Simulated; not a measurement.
Reactions of CH6B2BrN (`CBB(N)Br`).

Isolated molecules relaxed with PBE0-D4/def2-TZVP; ΔE leaves out vibrations. CBS: MP2 limit from def2 TZ/QZ plus the TZ coupled-cluster correction, frozen cores. This one scheme is used for every species, atoms too. For atomizations the MP2-based limit and the directly extrapolated one differ by several kJ/mol either way, and by 10 to 25 for some Ge, Se and Sn compounds, so smaller differences from it don't rank the levels. Open shells (•) are unrestricted, without spin–orbit coupling. Spin–orbit coupling would lower the free atoms: a little for B, C; clearly for Br. For Br outer-core shells are correlated without core-valence functions, so the limit isn't a true one: a few kJ/mol of doubt a bond, and 10 to 20 or more in all where bonds break to atoms. Scalar relativity is left out up to krypton. Each species was taken in one conformer, which may not be the lowest. Close contacts that the SMILES don't draw, and that count in the energies: S···B 2.15 Å in `CBCS`.

Problem. Order these by ΔE at CCSD(T)/CBS, lowest first. (Best estimate.)
A. `CBB(N)Br` + H₂ → `NBBr` + `BC`
B. `CBB(N)Br` + `CCC(O)=S` → `CBCC(O)=S` + `CB(N)Br`
C. `CBB(N)Br` → 2 B• + Br• + C• + 6 H• + N•
D. `CBB(N)Br` + CH₃OH → `COB(N)Br` + `BC`
E. `CBB(N)Br` + `Cl[Si](Cl)(Cl)Br` → `NB(Br)Br` + `CB[Si](Cl)(Cl)Cl`
F. `CBB(N)Br` + `[SiH3]OCS` → `NB(Br)O[SiH3]` + `CBCS`
G. `CBB(N)Br` + `N[SiH3]` → `CBN[SiH3]` + `NBBr`
H. `CBB(N)Br` + CH₃NH₂ → `NB(N)Br` + `CBC`

Solution. F (-59.3 kcal/mol), H (-46.1 kcal/mol), G (-36.6 kcal/mol), D (-30.6 kcal/mol), B (-18.4 kcal/mol), A (-7.9 kcal/mol), E (+2.2 kcal/mol), C (+971.2 kcal/mol).

Largest T1 diagnostic: 0.015, for `CBCC(O)=S`.

Wall times of runs on species here (2 to 13 atoms): PBE0-D4/def2-TZVP relaxation (20 runs), 0.15 s to 2.6 min each on 2 to 4 threads, plus one NVIDIA H100 GPU for one of the runs; PBE0-D4/def2-TZVP vibrational analysis (17 runs), 0.15 s to 3.7 min each on 2 to 4 threads. They ran on various AMD EPYC, Arm Neoverse and Intel Xeon processors (where recorded). Some hosts and some GPUs were shared, and the program was a development build.
